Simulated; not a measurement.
Molecule: CAuClO (charge 0, singlet). 
Geometry from a B3LYP-D3(BJ)/def2-TZVP optimisation:
```xyz
4

Au     0.0000     0.0000    -0.0230
Cl     0.0000     0.0000     2.2276
O      0.0000     0.0000    -3.0591
C      0.0000     0.0000    -1.9301
```

Quantity: vertical electron affinity (to the doublet state of charge -1; a negative value means that the extra electron is unbound and the number depends on the basis; each state is the SCF solution reached for its spin), in eV. Frozen core in correlated methods unless marked; unrestricted references for open shells; no spin-orbit coupling. The frozen core is the preceding noble-gas configuration, with the filled d and f shells of earlier blocks. Elements after Kr use the def2 effective core potentials (scalar-relativistic). Anions need diffuse functions: plain sets have none, and the def2-D sets add few, on some elements no p functions. CBS marks a two-point X^-3 extrapolation of the correlation energy; Hartree-Fock from the larger set.

| level | program | vertical electron affinity (eV) |
|---|---|---|
| HF/def2-SVPD | unnamed code | -0.13 |
| HF/def2-TZVPPD | unnamed code | -0.20 |
| HF/def2-QZVPPD | unnamed code | -0.18 |
| SVWN5/def2-TZVPD | unnamed code | 0.56 |
| PBE/def2-TZVPD | unnamed code | 0.36 |
| r2SCAN/def2-TZVPD | unnamed code | 0.41 |
| B3LYP/def2-TZVPD | unnamed code | 0.47 |
| PBE0/def2-TZVPD | unnamed code | 0.43 |
| BHLYP/def2-TZVPD | unnamed code | 0.40 |
| CAM-B3LYP/def2-TZVPD | unnamed code | 0.52 |
| wB97M-V/def2-TZVPD | unnamed code | 0.34 |
| wB97X-V/def2-TZVPD | unnamed code | 0.36 |
| wB97X/def2-TZVPD | unnamed code | 0.39 |
| B2PLYP/def2-TZVPD | unnamed code | 0.25 |
| MP2/def2-SVPD | unnamed code | -0.07 |
| RI-MP2/def2-TZVPPD | unnamed code | 0.05 |
| RI-MP2/def2-QZVPPD | unnamed code | 0.18 |
| RI-MP2/CBS(def2-TZVPPD,def2-QZVPPD) | unnamed code | 0.26 |
| SCS-MP2/def2-SVPD | unnamed code | -0.13 |
| CCSD(T)/def2-SVPD | unnamed code | 0.05 |
